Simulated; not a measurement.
The germanium ion Ge2+, 30 electrons, occupied as [Ne] 3s2 3p4 3d10 4s2 4f2 (not the ground configuration).

Calculated with a radial shooting solver on a logarithmic mesh with Libxc functionals: scalar-relativistic Kohn-Sham, BLYP, spin-unpolarised, spherical densities, point nucleus.

Energy parts (hartree):
part                       energy
total                 -2087.46828
kinetic                2125.56806
electron-nucleus      -4972.39091
Hartree                 836.77438
exchange-correlation    -77.41981

Orbitals (lengths in bohr, moments of r in powers of bohr; <r^-3> diverges for s and p1/2):
| orbital | occ. | eigenvalue (hartree) | <r> | <r^-3> | <r^2> | <r^4> |
|---|---|---|---|---|---|---|
| 1s | 2 | -405.6052 | 0.04699 | - | 0.002972 | 0.00002272 |
| 2s | 2 | -52.81770 | 0.2099 | - | 0.05196 | 0.004676 |
| 2p | 6 | -46.49973 | 0.1835 | 998.5 | 0.04123 | 0.003420 |
| 3s | 2 | -8.34495 | 0.6137 | - | 0.4331 | 0.2976 |
| 3p | 4 | -6.38869 | 0.6298 | 141.9 | 0.4643 | 0.3642 |
| 3d | 10 | -3.15976 | 0.6659 | 16.18 | 0.5478 | 0.6381 |
| 4s | 2 | -1.69291 | 1.677 | - | 3.177 | 15.14 |
| 4p | 0 | -1.24265 | 1.900 | 17.14 | 4.104 | 25.94 |
| 4f | 2 | -0.26623 | 4.593 | 0.03076 | 24.11 | 931.4 |
| 5s | 0 | -0.56751 | 3.790 | - | 16.06 | 363.0 |

The highest occupied level is 4f at -7.245 eV. The configuration is held as typed, so some empty levels lie below it. The density falls to 0.001 e/bohr^3 at r = 5.36 bohr. Summed over all electrons, <r^2> = 63.14 bohr^2, which gives a Langevin (diamagnetic) susceptibility term of -50 x 10^-6 cm^3/mol.

The calculation behind this took 0.1 s on one thread of Intel Xeon Platinum 8375C. The host was shared with other jobs.
